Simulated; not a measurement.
A set of 12 reactions (redistribution), with CCSD(T)/CBS values in kJ/mol:

```
                                                                                                                                   reaction      ΔE
                                                      `CO[CH2][AlH2]` + `F[SiH2]N([SiH3])[SiH3]` → `[AlH2][N]([SiH3])[SiH3]` + `COC[SiH2]F`   -27.8
                                            `CO[SiH2][O][GeH3]` + `[CH3][W](=[O])(=[O])[F]` → `C[SiH2][O][GeH3]` + `C[O][W](=[O])(=[O])[F]`    -6.5
                                                                      `C=N[SiH](F)F` + `F[SiH2]OC[SeH]` → `F[SiH2]O[SiH](F)F` + `C=NC[SeH]`  -119.8
                                                                        `[BH2][GaH2]` + `C[SiH2]S[SiH2]F` → `C[SiH2][S][GaH2]` + `B[SiH2]F`   -24.5
                                                                                          `[SiH2]` + `[F][Ge][SH]` → `F[SiH]` + `[SH][GeH]`   -44.6
                                                                                    `BO[SiH](C)F` + `OBC(F)Cl` → `BO[SiH](O)F` + `CBC(F)Cl`    26.6
                                                                     `[CH3][GeH3]` + `[CH3][GaH][Se]C` → `[CH3][GeH2][Se]C` + `[CH3][GaH2]`    59.6
                                                              `N[SiH2]CBS` + `F[SiH]([SiH3])[SiH3]` → `N[SiH2][SiH](F)[SiH3]` + `[SiH3]CBS`    17.1
                                                        `C[Si](C)(O)[SiH3]` + `O[SiH2][NH][ZnH]` → `C[Si](O)(O)[SiH3]` + `C[SiH2][NH][ZnH]`     9.4
                                                            `C[CH2][Zn][Cl]` + `[CH3][Bi]([F])[F]` → `C[CH2][Zn][F]` + `[CH3][Bi]([F])[Cl]`    21.0
                                                                               `CC[Si]O[SiH3]` + `BN[SiH3]` → `[SiH]O[SiH3]` + `CCBN[SiH3]`     2.9
`[OH][Al]([Cl])[Br]` + `[OH][Sn-]1[O]C(C(F)(F)F)=CC(C(F)(F)F)=[O+]1` → `[OH][Al-]1([Cl])[O]C(C(F)(F)F)=CC(C(F)(F)F)=[O+]1` + `[OH][Sn][Br]`   -82.8
```

Gas-phase electronic energies from the program, PBE0-D4/def2-TZVP geometries. CCSD(T)/CBS is the MP2 limit (def2-TZVPP, def2-QZVPP) plus CCSD(T) − MP2 in def2-TZVPP, frozen cores. This one scheme is used for every species. Functionals use def2-TZVPP. def2 core potentials past Kr. For Bi, Br, Ga, Ge, Se, Sn, W outer-core shells are correlated without core-valence functions, which leaves a few kJ/mol of doubt a bond. Scalar relativity is left out up to krypton. One conformer a species, not always the lowest. Close contacts that the SMILES don't draw, and that count in the energies: Cl···B 2.39 Å in `CBC(F)Cl`.

Task: Give the mean, mean absolute and largest difference (level minus CCSD(T)/CBS, kJ/mol) for: PBE-D4, ωB97X-V, ωB97M-V, B2PLYP, r2SCAN, PBE0, HF/def2-TZVPP, MP2/def2-TZVPP, CCSD(T)/def2-TZVPP, HF/def2-QZVPP, MP2/def2-QZVPP, SCS-MP2/def2-QZVPP, MP2/CBS(def2), CCSD/CBS(def2). (Best estimate.)

Result: the program gave:
```json
{"level": "PBE-D4", "mean": "-0.3", "mean absolute": "5.0", "largest": "-15.7"}
{"level": "ωB97X-V", "mean": "0.1", "mean absolute": "3.5", "largest": "-8.7"}
{"level": "ωB97M-V", "mean": "0.4", "mean absolute": "3.0", "largest": "7.9"}
{"level": "B2PLYP", "mean": "-2.0", "mean absolute": "2.9", "largest": "-8.9"}
{"level": "r2SCAN", "mean": "-1.2", "mean absolute": "3.5", "largest": "-12.6"}
{"level": "PBE0", "mean": "-1.7", "mean absolute": "3.7", "largest": "-11.0"}
{"level": "HF/def2-TZVPP", "mean": "-3.9", "mean absolute": "5.8", "largest": "-22.1"}
{"level": "MP2/def2-TZVPP", "mean": "-1.5", "mean absolute": "1.9", "largest": "-6.1"}
{"level": "CCSD(T)/def2-TZVPP", "mean": "-1.1", "mean absolute": "1.3", "largest": "-2.6"}
{"level": "HF/def2-QZVPP", "mean": "-4.2", "mean absolute": "6.4", "largest": "-23.0"}
{"level": "MP2/def2-QZVPP", "mean": "-0.9", "mean absolute": "2.0", "largest": "-5.3"}
{"level": "SCS-MP2/def2-QZVPP", "mean": "-1.3", "mean absolute": "1.5", "largest": "-4.2"}
{"level": "MP2/CBS(def2)", "mean": "-0.4", "mean absolute": "2.0", "largest": "-4.3"}
{"level": "CCSD/CBS(def2)", "mean": "-0.4", "mean absolute": "1.3", "largest": "-3.6"}
```

The largest T1 diagnostic in the set is 0.023, for `[CH3][W](=[O])(=[O])[F]` (customary mark 0.02).

CCSD(T)/CBS is a level of theory with its own doubt, and the functionals carry their triple-zeta basis error, so these figures describe this set and don't rank the functionals.

Wall-clock times of runs on species here (3 to 18 atoms): PBE-D4/def2-TZVPP single point (48 runs), 0.3 to 9.5 s each on 2 to 11 threads, plus one NVIDIA H100 GPU for 5 of the runs; wB97X-V/def2-TZVPP single point (48 runs), 0.7 to 19 s each on 2 to 11 threads, plus one NVIDIA H100 GPU for 5 of the runs; wB97M-V/def2-TZVPP single point (48 runs), 0.85 to 26 s each on 2 to 11 threads, plus one NVIDIA H100 GPU for 5 of the runs; MP2/def2-QZVPP single point (40 runs), 6 to 34 s each on 2 to 11 threads, plus one NVIDIA H100 GPU for 7 of the runs; CCSD(T)/def2-QZVPP single point (4 runs), 2.1 s to 1.9 min each on 2 to 4 threads; PBE0-D4/def2-TZVP vibrational analysis (36 runs), 0.9 s to 7.1 min each on 2 to 4 threads, plus one NVIDIA H100 GPU for one of the runs. They ran on various AMD EPYC, Arm Neoverse and Intel Xeon processors (where recorded). Some hosts and some GPUs were shared, so the times are rough. The program was a development build.
